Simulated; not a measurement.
Computed with an electronic-structure code on PBE0-D4/def2-TZVP structures; ΔE is electronic, products minus reactants. CCSD(T)/CBS is the MP2 limit (def2-TZVPP, def2-QZVPP) plus CCSD(T) − MP2 in def2-TZVPP, frozen cores. This one scheme is used for every species. Functionals use def2-TZVPP. B3LYP here is the variant with VWN-RPA as its local correlation; programs differ in this. One conformer a species, not always the lowest.

Consider the cleavage of the Si–Al bond: `[CH3][AlH][SiH2]S` + dimethylamine → `CN(C)[SiH2]S` + `[CH3][AlH2]`.

`[CH3][AlH][SiH2]S`:

```xyz
11

C     1.517    1.796    0.274
Al    0.082    0.817   -0.616
Si   -0.721   -1.332    0.279
S    -2.295   -2.024   -1.012
H     1.929    1.279    1.143
H     2.337    1.993   -0.424
H     1.155    2.776    0.606
H    -0.587    1.407   -1.933
H    -1.232   -1.200    1.677
H     0.368   -2.352    0.345
H    -2.554   -3.159   -0.340
```

`CNC`:

Z-matrix (Å, degrees):
```
C
N 1 1.445
H 1 1.094 2 109.4
H 1 1.092 2 110.0 3 117.9
H 1 1.104 2 114.0 3 -120.2
C 2 1.445 1 112.8 3 65.3
H 2 1.011 1 109.8 3 -171.9
H 6 1.104 2 114.0 1 54.9
H 6 1.094 2 109.4 1 -65.3
H 6 1.092 2 110.0 1 176.8
```

`CN(C)[SiH2]S`:

Z-matrix (Å, degrees):
```
C
N 1 1.444
H 1 1.097 2 110.3
H 1 1.092 2 110.5 3 -119.1
H 1 1.099 2 112.4 3 120.4
C 2 1.443 1 113.6 3 -58.4
Si 2 1.709 1 120.4 3 145.0
H 6 1.097 2 110.4 1 59.2
H 6 1.092 2 110.5 1 178.2
H 6 1.100 2 112.5 1 -60.9
S 7 2.153 2 117.3 1 69.6
H 7 1.483 2 106.5 1 -168.3
H 7 1.482 2 108.8 1 -45.6
H 11 1.344 7 94.8 2 70.2
```

`[CH3][AlH2]`:

Cartesian coordinates in Å:
```
C -0.329 -0.700 0.451
Al 0.411 0.807 -0.542
H 0.370 -1.099 1.190
H -1.219 -0.374 1.003
H -0.648 -1.516 -0.203
H 1.505 1.754 0.118
H -0.091 1.129 -2.016
```

| level | ΔE (kJ/mol) | difference from CCSD(T)/CBS |
| --- | --- | --- |
| r2SCAN-D4 | -51.1 | 4.3 |
| PBE0-D4 | -42.7 | 12.7 |
| B3LYP-D4 | -57.0 | -1.6 |
| ωB97X-V | -54.6 | 0.8 |
| B2PLYP | -55.9 | -0.5 |
| PBE | -33.4 | 22.0 |
| r2SCAN | -49.3 | 6.1 |
| PBE0 | -37.7 | 17.7 |
| HF/def2-TZVPP | -57.7 | -2.3 |
| MP2/def2-TZVPP | -66.6 | -11.2 |
| CCSD/def2-TZVPP | -55.0 | 0.4 |
| CCSD(T)/def2-TZVPP | -55.5 | -0.1 |
| HF/def2-QZVPP | -59.0 | -3.6 |
| MP2/def2-QZVPP | -67.0 | -11.6 |
| SCS-MP2/def2-QZVPP | -65.2 | -9.8 |
| CCSD/CBS(def2) | -54.9 | 0.5 |
| CCSD(T)/CBS | -55.4 | 0 |

Largest T1 diagnostic among the species: 0.011.

The D4 term adds −9.0 kJ/mol with B3LYP and −5.0 kJ/mol with PBE0; it sums over pairs of atoms, weighted by their polarisabilities, and B3LYP, whose exchange is more repulsive, gets the larger term. From PBE to PBE0 (25 % exact exchange), in def2-TZVPP and without D4, ΔE moves by −4.3 kJ/mol.

CCSD(T)/CBS has its own doubt, a few kJ/mol and more with outer-core shells, so smaller differences from it don't rank the levels.

Wall times of runs on species here (7 to 14 atoms): PBE0-D4/def2-TZVPP single point (4 runs), 1.2 to 4 s each on 2 to 4 threads; r2SCAN-D4/def2-TZVPP single point (4 runs), 2.3 to 6.5 s each on 2 to 4 threads; wB97X-V/def2-TZVPP single point (4 runs), 3.4 to 11 s each on 2 to 4 threads; PBE0-D4/def2-TZVP relaxation (4 runs), 4.3 to 85 s each on 2 to 4 threads; PBE0-D4/def2-TZVP vibrational analysis (2 runs), 36 to 67 s each on 2 threads; CCSD(T)/def2-QZVPP single point, 6.2 min on 2 threads. They ran on Arm Neoverse V1 or Arm Neoverse V2 (where recorded). Some hosts were shared, so the times are rough. The program was a development build.
